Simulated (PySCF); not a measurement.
C2H3Br. Atoms are numbered in the order given.

```xyz
6

C      0.3099    -2.0959     0.0000
C     -0.5215    -1.0723     0.0000
Br     0.0449     0.7215     0.0000
H      1.3853    -1.9709     0.0000
H     -0.0879    -3.1045     0.0000
H     -1.5991    -1.1671     0.0000
```
Charge 0, spin multiplicity 1.

Coordinates come from a PBE0-D3(BJ)/def2-TZVP optimisation.

Computed with PBE/def2-TZVPD (PySCF).

Mulliken values depend strongly on the basis, most of all with diffuse functions as here. ESP charges are fitted to the potential on shells at 1.4 to 2.0 van der Waals radii. Atomic charges (e):

| atom | meta-Löwdin | ESP fit | Mulliken | IAO |
|---|---|---|---|---|
| C1 | -0.26 | -0.34 | -0.53 | ? |
| C2 | -0.14 | -0.17 | 0.06 | ? |
| Br3 | -0.02 | -0.05 | -0.20 | 0.02 |
| H4 | 0.14 | 0.19 | 0.22 | ? |
| H5 | 0.14 | 0.17 | 0.19 | ? |
| H6 | 0.14 | 0.19 | 0.27 | 0.17 |

### Question
Fill in the missing entries. (The exact figures need the calculation; the answer reports its results.)

### Answer

- C1, IAO: -0.32
- C2, IAO: -0.21
- H4, IAO: 0.17
- H5, IAO: 0.17
